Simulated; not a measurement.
The magnesium ion Mg3+, 9 electrons, occupied as [He] 2s2 2p5. Method: Dirac Kohn-Sham, BLYP, spin-unpolarised, spherical densities, point nucleus; open shells are shared between the two j in proportion to 2j + 1; computed with a radial shooting solver on a logarithmic mesh with Libxc functionals.

Normalised radial functions P(r) = r R(r) (large component), r in bohr:

| r | 2p1/2 | 2p3/2 |
|---|---|---|
| 0.01143 | 0.0073 | 0.0069 |
| 0.01397 | 0.0106 | 0.0102 |
| 0.01706 | 0.0155 | 0.0149 |
| 0.021 | 0.0228 | 0.0221 |
| 0.02565 | 0.0329 | 0.0320 |
| 0.03133 | 0.0472 | 0.0462 |
| 0.03827 | 0.0675 | 0.0662 |
| 0.04674 | 0.0955 | 0.0940 |
| 0.05755 | 0.1358 | 0.1339 |
| 0.07029 | 0.1881 | 0.1859 |
| 0.08585 | 0.2568 | 0.2542 |
| 0.1049 | 0.3447 | 0.3417 |
| 0.1291 | 0.4580 | 0.4546 |
| 0.1577 | 0.5872 | 0.5835 |
| 0.1926 | 0.7317 | 0.7278 |
| 0.2352 | 0.8817 | 0.8779 |
| 0.2873 | 1.0224 | 1.0190 |
| 0.3538 | 1.1373 | 1.1346 |
| 0.4321 | 1.1946 | 1.1929 |
| 0.5278 | 1.1816 | 1.1810 |
| 0.6446 | 1.0915 | 1.0920 |
| 0.7873 | 0.9327 | 0.9342 |
| 0.9694 | 0.7199 | 0.7220 |
| 1.184 | 0.5039 | 0.5060 |
| 1.446 | 0.3111 | 0.3129 |
| 1.766 | 0.1654 | 0.1667 |
| 2.157 | 0.0733 | 0.0741 |

2p1/2: eigenvalue -96.478 eV, 0 radial nodes, <r> = 0.640 bohr, 90 % of the charge inside 1.08 bohr. 2p3/2: eigenvalue -96.152 eV, 0 radial nodes, <r> = 0.642 bohr, 90 % of the charge inside 1.08 bohr.

Run time: the run behind this took 0.06 s of wall time on one thread (processor not recorded).
